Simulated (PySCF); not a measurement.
## Nuclear quadrupole coupling in `C#C[C@](C)([SiH3])C(=S)CF`

C6H9FSSi.
Structure used (GFN2-xTB), in Å, numbered top down from 1:
```xyz
18
C6H9FSSi angstrom
C      0.8331    0.2138   -2.4437
C      0.2925    0.1670   -1.3757
C     -0.4026    0.0972   -0.1126
C     -1.9162    0.1171   -0.3331
Si     0.0797    1.7223    0.8863
C      0.0439   -1.0249    0.7223
S     -0.9225   -1.7769    1.8043
C      1.4501   -1.5305    0.5780
F      2.3646   -0.5363    0.3325
H      1.3147    0.2572   -3.3745
H     -2.4426    0.1970    0.6148
H     -2.1937    0.9555   -0.9677
H     -2.2320   -0.8065   -0.8181
H     -0.5596    1.5822    2.1930
H     -0.5176    2.8045    0.1056
H      1.5270    1.8381    0.9648
H      1.7703   -2.0489    1.4871
H      1.5022   -2.2217   -0.2750
```

Field gradients from the PBE0/pcSseg-1 density (PySCF, non-relativistic), principal values in atomic units, ordered |Vxx| ≤ |Vyy| ≤ |Vzz|:

```
atom     Vxx     Vyy      Vzz
  S7  1.2680  1.6284  -2.8964
```

Task: Find the asymmetry η = (Vxx − Vyy)/Vzz and the couplings χ = eQV/h (234.96 MHz × Q in barn × V in au), with Q(33S) = −0.0678 b.

Result: 
```json
{"atom": "S7", "environment": "thiocarbonyl sulfur", "nucleus": "33S", "η": "0.12", "χzz (MHz)": "46.14", "χxx (MHz)": "-20.20", "χyy (MHz)": "-25.94"}
```

Task: What is Vzz at S7 in SI units (1 au = 9.71736 × 10²¹ V/m²)?

Result: -2.8964 au = -28.145 × 10²¹ V/m².

Were the hydrogens deuterons (Q(2H) = 0.00286 b), χzz would run from 109 kHz (H14 and H15) to 267 kHz (H10).

Isolated species at its GFN2-xTB geometry (one conformer only). GFN2-xTB bond lengths can be off by several hundredths of an ångström, more for odd bonds, and the gradients follow them. These gradients aren't converged with respect to the basis.

The run behind these numbers computed NMR shieldings as well. On one thread of an Arm Neoverse V1, shared host with 32 logical CPUs at a one-minute load of 20, this took 47 s and 1.0 GiB of memory at its peak.
